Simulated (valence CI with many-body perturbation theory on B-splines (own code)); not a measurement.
# Sg LXVI: calculated level list

Method: configuration interaction combined with many-body perturbation theory (CI+MBPT): five valence electrons over a frozen Dirac-Fock core [Kr], radial functions for each j: 7 s, 7 p, 8 d, 6 f, 4 g, 1 h, with the one-electron correlation potential Σ1, the two-electron term Σ2, the three-electron term Σ3, Breit, model QED; selected CI, second order for the rest (own B-spline code, finite nucleus).

No measured spectrum was set against this ion. As an estimate, large intervals hold to a few tenths of a per cent, small ones and those within an open d or f shell to about a per cent. The list stops below the first excitations out of the core. Only levels of the ground parity were solved; by the run's estimate the other parity begins above the list, which can be wrong where configurations are misplaced.

Levels 1 to 12 of 12, with energies above the lowest level, (4d3/2^4 4d5/2) J=5/2. "Leading %" is the weight of the configuration and term that name the level; weights of strongly mixed levels are sums over their largest components and can fall short. In the jj column 3d3/2^4 stands for four electrons in 3d with j = 3/2.

| No. | Configuration | Term | J | E (cm⁻¹) | Leading % | Second component | Leading jj |
| --- | --- | --- | --- | --- | --- | --- | --- |
| 1 | 4d5 | 2D | 5/2 | 0 | 28 | 21 % 4d5 4P | 4d3/2^4 4d5/2 (99 %) |
| 2 | 4d5 | 6S | 5/2 | 887010 | 28 | 25 % 4d5 4P | 4d3/2^3 4d5/2^2 (99 %) |
| 3 | 4d5 | 4G | 7/2 | 944720 | 28 | 26 % 4d5 2F | 4d3/2^3 4d5/2^2 (100 %) |
| 4 | 4d5 | 4D | 3/2 | 955040 | 37 | 25 % 4d5 4P | 4d3/2^3 4d5/2^2 (100 %) |
| 5 | 4d5 | 2H | 11/2 | 955860 | 48 | 27 % 4d5 4G | 4d3/2^3 4d5/2^2 (100 %) |
| 6 | 4d5 | 2G | 9/2 | 983800 | 38 | 23 % 4d5 4F | 4d3/2^3 4d5/2^2 (99 %) |
| 7 | 4d5 | 2D | 5/2 | 1005100 | 42 | 22 % 4d5 2F | 4d3/2^3 4d5/2^2 (99 %) |
| 8 | 4d5 | 2F | 7/2 | 1024800 | 40 | 39 % 4d5 2G | 4d3/2^3 4d5/2^2 (99 %) |
| 9 | 4d5 | 2S | 1/2 | 1032100 | 38 | 30 % 4d5 4P | 4d3/2^3 4d5/2^2 (98 %) |
| 10 | 4d5 | 2D | 3/2 | 1126500 | 68 | 15 % 4d5 4F | 4d3/2^3 4d5/2^2 (99 %) |
| 11 | 4d5 | 6S | 5/2 | 1824000 | 40 | 25 % 4d5 4G | 4d3/2^2 4d5/2^3 (99 %) |
| 12 | 4d5 | 4D | 7/2 | 1873200 | 52 | 43 % 4d5 4G | 4d3/2^2 4d5/2^3 (100 %) |

The ionisation energy to 4d4 3P_0 of the next ion comes out as 4538.6 eV (NIST: 4540 ± 30 eV (theoretical)). All 12 levels together are meant to be complete up to 1876400 cm⁻¹.

The run behind this took 2.2 min on one thread of Arm Neoverse N1. The host was shared with other jobs, which can slow a run.
